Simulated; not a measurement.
Species: the mendelevium ion Md81+. Configuration: [Ar] 3d2.

Method: non-relativistic Kohn-Sham, LB94 model potential, spin-polarised, spherical densities, point nucleus; open shells are filled with parallel spins first (spin-orbit coupling, left out, can overturn this in heavy ions); relativity is left out, which matters for an element this heavy; computed with a radial shooting solver on a logarithmic mesh with Libxc functionals.

Energy parts (hartree):
| part | energy |
|---|---|
| kinetic | 24004.0681 |
| electron-nucleus | -49996.4003 |
| Hartree | 2240.0007 |
(The LB94 potential has no energy functional, so no total or exchange-correlation energy is given.)

Orbitals (lengths in bohr, moments of r in powers of bohr; <r^-3> diverges for s and p1/2):
orbital  occ.  eigenvalue (hartree)       <r^4>  <r^-3>
1s down     1             -4749.044   2.240e-07       -
1s up       1             -4749.020   2.240e-07       -
2s up       1             -1045.293  0.00003308       -
2s down     1             -1045.210  0.00003301       -
2p down     3             -1024.585  0.00002026   38310
2p up       3             -1024.581  0.00002031   38300
3s up       1             -426.8567   0.0008423       -
3s down     1             -426.1670   0.0008449       -
3p up       3             -418.1658   0.0007028   10030
3p down     3             -417.4160   0.0007051   10010
3d up       2             -404.2035   0.0004084    1869
3d down     0             -403.4863   0.0004090    1873
4s up       0             -231.2641    0.008779       -
4s down     0             -231.0216    0.008806       -
4p up       0             -227.4205    0.008102    3980
4p down     0             -227.1744    0.008128    3977

The highest occupied level is 3d up at -10998.9 eV. Spin moment in Bohr magnetons: 2. The electron density at the nucleus is 7.435e+05 e/bohr^3. The density falls to 0.001 e/bohr^3 at r = 0.45 bohr.

Cost: the calculation behind this took 0.11 s on one thread (processor not recorded).
